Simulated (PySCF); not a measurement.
# Substituent chemical shifts

Parent skeleton `[SiH3:1][n:2]1[cH:3][cH:4][cH:5][cH:6]1`; one hydrogen on atom 4 is replaced by X. Hydrogens on one atom are averaged.

[PySCF: coordinates at the GFN2-xTB level; shieldings: GIAO PBE0/pcSseg-1; rapidly exchanging positions averaged; non-relativistic Hamiltonian; gas phase; one conformer]

Chemical shifts δ = σref − σ; 29Si, 13C, 1H against TMS; NH3 for 15N, all at this level.

Parent (X = H): Si1 -50.7, N2 162.5, C3 128.2, C4 118.2, C5 118.2, C6 128.2, H(Si1) 5.10, H(C3) 6.71, H(C5) 6.62 ppm. Effects are Δδ = δ(X) − δ(H), positive for deshielding.

Known members:
```
       X   Si1     N2     C3     C4    C5    C6  H(Si1)  H(C3)  H(C5)
   allyl  -0.5   -2.6   -3.1  +15.0  +1.7  +1.2   -0.04  -0.21  -0.13
    OCH3  +0.2  -17.3  -22.2  +41.0  -6.9  -1.4   -0.04  -0.86  -0.24
N(SiH3)2  -0.1   -9.3  -16.7  +27.3  -9.0  +0.3   -0.01  -0.38  -0.27
```

Four more derivatives gave (Δδ, ppm):
| compound | Si1 | N2 | C3 | C4 | C5 | C6 | H(Si1) | H(C3) | H(C5) |
| --- | --- | --- | --- | --- | --- | --- | --- | --- | --- |
| 1 | -0.4 | -2.1 | -2.6 | +21.2 | +0.9 | +0.3 | -0.03 | -0.26 | -0.04 |
| 2 | -0.1 | -2.5 | -8.3 | +12.9 | -0.4 | +0.9 | -0.05 | -0.73 | -0.13 |
| 3 | -1.0 | -2.5 | -3.4 | +12.2 | +1.3 | +0.7 | -0.05 | -0.31 | -0.17 |
| 4 | +2.7 | +5.9 | -0.6 | +13.0 | +2.7 | +0.1 | +0.03 | +0.31 | +0.08 |

Problem. Their substituents are CH2NH2, CH2SiH3, CH=NH, SCH3. Which is which?

Solution. 1: X = CH2NH2 (NCc1ccn([SiH3])c1); 2: X = SCH3 (CSc1ccn([SiH3])c1); 3: X = CH2SiH3 ([SiH3]Cc1ccn([SiH3])c1); 4: X = CH=NH ([H]/N=C\c1ccn([SiH3])c1).

Experimental scales use liquid or dissolved standards, which lie at an offset from isolated NH3 (liquid NH3: subtract about 20 ppm). Unscaled 15N shifts of sp2 nitrogen come out 20 to 40 ppm too high even then.

Timing: 8 timed runs behind this (PBE0/pcSseg-1 NMR shielding; inputs of 13 to 21 atoms) took 11 s to 1.7 min of wall time each (median 41 s), on one thread of Arm Neoverse N1 or Arm Neoverse V2 (where recorded). Some hosts were shared with other jobs, which can slow a run.
